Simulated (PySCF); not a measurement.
## Quadrupolar nuclei of In(SMe2)Et3 in NMR

Compound: In(SMe2)Et3, C8H21InS.
Geometry (PBE0-D3(BJ)/def2-SVP, Å), atoms numbered from 1 in this order:
```xyz
31
C8H21InS angstrom
In    -0.034    0.173   -0.794
S     -0.158   -0.099    1.984
C      1.134    1.066    2.463
C      0.695   -1.672    2.202
H      2.037    0.921    1.854
H      1.369    0.961    3.532
H      0.734    2.072    2.279
H      1.618   -1.705    1.607
H      0.916   -1.843    3.265
H      0.010   -2.454    1.846
C      2.161    0.058   -0.982
C      2.635   -0.282   -2.392
H      2.535   -0.701   -0.271
H      2.591    1.021   -0.658
H      3.736   -0.349   -2.468
H      2.233   -1.249   -2.739
H      2.315    0.475   -3.127
C     -0.992    2.151   -0.814
C     -2.247    2.266    0.043
H     -1.226    2.391   -1.866
H     -0.237    2.895   -0.504
H     -2.691    3.277    0.016
H     -3.032    1.564   -0.283
H     -2.050    2.035    1.104
C     -1.184   -1.666   -1.153
C     -2.513   -1.748   -0.410
H     -0.536   -2.519   -0.888
H     -1.349   -1.752   -2.241
H     -3.041   -2.703   -0.584
H     -2.387   -1.651    0.683
H     -3.201   -0.942   -0.711
```

Computed at PBE0/pcSseg-1 (def2-TZVP on In) (PySCF, non-relativistic but for the core potentials past Kr):

```csv
atom,environment,nucleus,spin I,Q (b),CQ = χzz (MHz),η
S2,sulfur bonded to 2 C and In,33S,3/2,-0.0678,41.339,0.695
```

**Question.** Work back to Vxx, Vyy and Vzz; CQ/MHz = 234.96 (Q/b)(Vzz/au).

**Answer.** The tensor is traceless, so η fixes the two smaller values:

```
atom  Vxx (au)  Vyy (au)  Vzz (au)  Vzz (10²¹ V/m²)
  S2     0.395     2.200    -2.595           -25.22
```

**Question.** Give the quadrupolar product PQ = |CQ|√(1 + η²/3), the quadrupolar frequency νQ = 3|CQ|/[2I(2I − 1)] and the Larmor frequency ν0 = |g| × 7.62259 MHz/T × B at 16.45 T, with g(33S) = 0.42921.

**Answer.** 
| atom | PQ (MHz) | νQ (MHz) | ν0 (MHz) | νQ/ν0 |
| --- | --- | --- | --- | --- |
| S2 | 44.55 | 20.67 | 53.82 | 0.384 |

For S2: PQ = 41.34 × 1.0776, νQ = 41.34 × 0.5000, ν0 = 3.2717 MHz/T × 16.45 T.

For S2 νQ isn't small against ν0, so the high-field expansions of solid-state NMR fail there at this field.

**Question.** Take a correlation time of 3 ps, isotropic tumbling and extreme narrowing. What quadrupolar relaxation rates and linewidths follow?

**Answer.** 1/T1 = 1/T2 = (3π²/10)(2I + 3)/[I²(2I − 1)] × PQ² × τc; the width is 1/(πT2).

| site | spin factor (2I + 3)/[I²(2I − 1)] | 1/T1 (s⁻¹) | T1 (ms) | linewidth (Hz) |
| --- | --- | --- | --- | --- |
| 33S at S2 | 1.333 | 23500 | 0.0426 | 7480 |

The structure is a single PBE0-D3(BJ)/def2-SVP conformer in the gas phase; no vibrational or solvent corrections. Atoms past krypton carry effective core potentials; spin–orbit coupling is left out. These gradients aren't converged with respect to the basis.

The run behind these numbers computed NMR shieldings as well. Time: 2.0 min wall, 4.5 min CPU (grids of density and orbitals included); peak memory 2.5 GiB. Hardware: 2 threads, Intel Xeon Platinum 8259CL at 2.50 GHz (x86_64), on a shared host.
